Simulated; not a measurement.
Ionisation ladder of californium, from Cf III to Cf XXIV. Each ion is in the ground configuration listed by NIST, and IE = E(next ion) - E(this ion). Calculated with a radial shooting solver on a logarithmic mesh with Libxc functionals: scalar-relativistic Kohn-Sham, SCAN, spin-polarised, spherical densities, finite nucleus; open shells are filled with parallel spins first (spin-orbit coupling, left out, can overturn this in heavy ions); meta-GGA in the generalised Kohn-Sham scheme; Fermi nuclear charge, rms radius 5.84 fm (estimated from 0.836 A^(1/3) + 0.57 fm).

species        configuration  E (hartree)  IE, Delta-SCF (eV)  -e(HOMO) (eV)     HOMO  <r> HOMO (bohr)  IE, NIST (eV)       kind  error (eV)
Cf III             [Rn] 5f10  -32917.2173              23.844         16.997  5f down             1.20           22.4  semi-emp.      +1.444
Cf IV               [Rn] 5f9  -32916.3411              38.455         30.859  5f down             1.14           37.7  semi-emp.      +0.755
Cf V                [Rn] 5f8  -32914.9279              54.405         46.172  5f down             1.09             52     theory      +2.505
Cf VI               [Rn] 5f7  -32912.9285              77.460         68.342    5f up             1.04             75     theory      +2.460
Cf VII              [Rn] 5f6  -32910.0819              96.230         86.646    5f up             1.01             91     theory      +5.230
Cf VIII             [Rn] 5f5  -32906.5455              115.88         105.87    5f up            0.982            113     theory        +3.0
Cf IX               [Rn] 5f4  -32902.2872              143.70         125.94    5f up            0.959            133     theory       +10.7
Cf X            [Hg] 5f7 6p2  -32897.0063              144.95         134.58    5f up            0.984            152     theory        -7.0
Cf XI           [Hg] 5f6 6p2  -32891.6793              166.20         155.44    5f up            0.962            178     theory       -11.8
Cf XII          [Hg] 5f5 6p2  -32885.5717              188.19         177.07    5f up            0.941            201     theory       -12.8
Cf XIII         [Hg] 5f4 6p2  -32878.6558              210.90         196.87    6p up             1.32            225     theory       -14.1
Cf XIV          [Hg] 5f3 6p2  -32870.9053              224.52         216.03    6p up             1.30            247     theory       -22.5
Cf XV           [Hg] 5f3 6p1  -32862.6543              241.16         233.37    6p up             1.28            265     theory       -23.8
Cf XVI              [Hg] 5f3  -32853.7918              273.96         261.79    5f up            0.882            286     theory       -12.0
Cf XVII             [Hg] 5f2  -32843.7239              298.71         286.28    5f up            0.866            310     theory       -11.3
Cf XVIII            [Hg] 5f1  -32832.7464              323.95         311.30    5f up            0.851            334     theory       -10.0
Cf XIX                  [Hg]  -32820.8415              372.21         363.53       6s             1.08            368     theory        +4.2
Cf XX     [Xe] 4f14 5d10 6s1  -32807.1630              394.13         385.32    6s up             1.07            390     theory        +4.1
Cf XXI        [Xe] 4f14 5d10  -32792.6789              544.18         529.58       5d            0.715            536     theory        +8.2
Cf XXII        [Xe] 4f14 5d9  -32772.6808              574.37         559.66  5d down            0.709            566     theory        +8.4
Cf XXIII       [Xe] 4f14 5d8  -32751.5731              604.81         590.00  5d down            0.703            597     theory        +7.8
Cf XXIV        [Xe] 4f14 5d7  -32729.3469              635.47         620.58  5d down            0.696            630     theory        +5.5

Reference values: NIST Atomic Spectra Database (exp. = measured, semi-emp. = semi-empirical, theory = theoretical value adopted there). Errors are taken from the NIST values before rounding. The ionisation energy per charge of the ion left behind rises most, in proportion, at Cf XXI ([Xe] 4f14 5d10), from 19.707 to 25.913 eV. Open shells are spherical and high-spin; term and fine-structure splittings are not resolved. Spin-orbit splitting is averaged out at the scalar-relativistic level.

Time and hardware: 23 timed runs behind this took 0.26 to 0.37 s of wall time each (median 0.29 s), on one thread (processor not recorded).
